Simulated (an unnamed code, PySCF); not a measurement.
Spin gap between two states, R1 and P1; the higher of the two is an excited state, each structure at its B3LYP-D3(BJ)/def2-TZVP stationary point, reached from a drawn start (curvature not checked).
R1, Cl2Ge (SMILES [Cl][Ge][Cl]) (charge 0, multiplicity 1):
```tsv
atom	x (Å)	y (Å)	z (Å)
Ge	0.0000	0.0000	-0.9404
Cl	1.6943	0.0000	0.4702
Cl	-1.6943	0.0000	0.4702
```
P1, Cl2Ge (SMILES [Cl][Ge][Cl]) (charge 0, multiplicity 3):
```tsv
atom	x (Å)	y (Å)	z (Å)
Ge	0.0000	0.0000	-0.7422
Cl	1.8778	0.0000	0.3710
Cl	-1.8778	0.0000	0.3710
```

Quantity: the spin gap.

P less R. No zero-point or thermal terms; singlets are restricted closed shells; open shells are unrestricted; no spin–orbit coupling.

Correlated levels freeze the cores. In cc and def2 sets filled d and f shells under p-block atoms count as core. CBS: X⁻³ extrapolation of the correlation energy, Hartree–Fock from the larger set.

Run with the unnamed code with Gaussian orbitals; PySCF for the D3/D4 terms. Each number belongs to the level named beside it.

Costs are ratios of core time to PBE/def2-TZVPP (roughly 14 s), for whole runs (searches for the state included, and forces where a run took them) on one shared machine, so rough; each difference counts from 2.635 eV (CCSD(T)/CBS(def2-TZVPP, def2-QZVPP), a level with limits of its own).

| level | basis functions | cost |
|---|---|---|
| CCSD(T)/def2-SVP | 68 | ×0.7 |
| BHLYP/def2-TZVPP | 132 | ×0.8 |
| BHLYP-D3(BJ)/def2-TZVPP | 132 | ×0.8 |
| r2SCAN/def2-TZVPP | 132 | ×0.8 |
| r2SCAN-D3(BJ)/def2-TZVPP | 132 | ×0.8 |
| CAM-B3LYP/def2-TZVPP | 132 | ×0.9 |
| CAM-B3LYP-D3(BJ)/def2-TZVPP | 132 | ×0.9 |
| B2PLYP/def2-TZVPP | 132 | ×0.9 |
| BLYP-D3(BJ)/def2-TZVPP | 132 | ×1 |
| PBE/def2-TZVPP | 132 | ×1 |
| CCSD(T)/def2-TZVPP | 132 | ×3 |
| CCSD(T)/def2-QZVPP | 229 | ×10 |

Question: What does the step from CCSD(T)/def2-TZVPP to CCSD(T)/def2-QZVPP cost and buy?

Answer: 132 to 229 functions, cost from ×3 to ×10 of PBE/def2-TZVPP (rough); the difference goes from -0.064 to -0.027 eV.

Each difference (eV): CCSD(T)/def2-SVP -0.126; BHLYP/def2-TZVPP -0.006; BHLYP-D3(BJ)/def2-TZVPP 0.002; r2SCAN/def2-TZVPP -0.158; r2SCAN-D3(BJ)/def2-TZVPP -0.157; CAM-B3LYP/def2-TZVPP 0.067; CAM-B3LYP-D3(BJ)/def2-TZVPP 0.071; B2PLYP/def2-TZVPP 0.052; BLYP-D3(BJ)/def2-TZVPP 0.153; PBE/def2-TZVPP 0.006; CCSD(T)/def2-TZVPP -0.064; CCSD(T)/def2-QZVPP -0.027.
